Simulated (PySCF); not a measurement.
CH₆AlClO₂Si (SMILES [OH][Al]([OH])[CH2][SiH2]Cl), singlet, geometry from GFN2-xTB (such geometries of metal compounds can be far from the true shape); PySCF with CASSCF(6,5)/STO-3G.

A correct input:

Input for PySCF:
```python
from pyscf import gto, scf, mcscf
import numpy

mol = gto.Mole()
mol.atom = '''
    Si    1.25917190   -0.22244776    0.52800123
    Cl    3.10519414    0.08531916   -0.26681265
    C    -0.03227445    0.30238658   -0.74783839
    Al   -1.90998456    0.05522278   -0.10245138
    O    -3.14781679    0.46855555   -1.10328172
    O    -2.08253025   -0.55663818    1.41501665
    H     1.20241540    0.58765470    1.74575457
    H     1.18621192   -1.65030660    0.84153982
    H     0.09054841   -0.26141251   -1.67480476
    H     0.10221751    1.35027723   -1.02362565
    H    -3.84666817    0.71121333   -1.69134434
    H    -2.28520986   -0.90113797    2.27129699
'''
mol.basis = 'sto-3g'
mol.verbose = 4
mol.build()

mf = scf.RHF(mol)
mf.kernel()
mc = mcscf.CASSCF(mf, 5, 6)
mc.fix_spin_(ss=0.0)
mc.kernel()
occ = numpy.linalg.eigvalsh(mc.fcisolver.make_rdm1(mc.ci, mc.ncas, mc.nelecas))[::-1]
ss = mc.fcisolver.spin_square(mc.ci, mc.ncas, mc.nelecas)[0]
print('natural occupations', occ.round(4), ' <S^2>', round(ss, 4))
```

It converges to -1167.90372 Eh.

Edit:
```diff
 mf.kernel()
-mc = mcscf.CASSCF(mf, 5, 6)
+mc = mcscf.CASSCF(mf, 5, 7)
 mc.fix_spin_(ss=0.0)
```

Predict the outcome of the edited job.

The active electrons leave an odd number for the core. The run stops with an error: `AssertionError`.

Edit:
```diff
 mf.kernel()
-mc = mcscf.CASSCF(mf, 5, 6)
+mc = mcscf.CASSCF(mf, 6, 5)
 mc.fix_spin_(ss=0.0)
```

Predict the outcome of the edited job.

The numbers of orbitals and electrons are swapped; PySCF takes orbitals first. The run stops with an error: `AssertionError`.

Edit:
```diff
 mc.fix_spin_(ss=0.0)
+mc.max_cycle_macro = 1
 mc.kernel()
```

Predict the outcome of the edited job.

max_cycle_macro is too small. The run doesn't converge: `1-step CASSCF not converged,   1 macro ( 21 JK   4 micro) steps`.
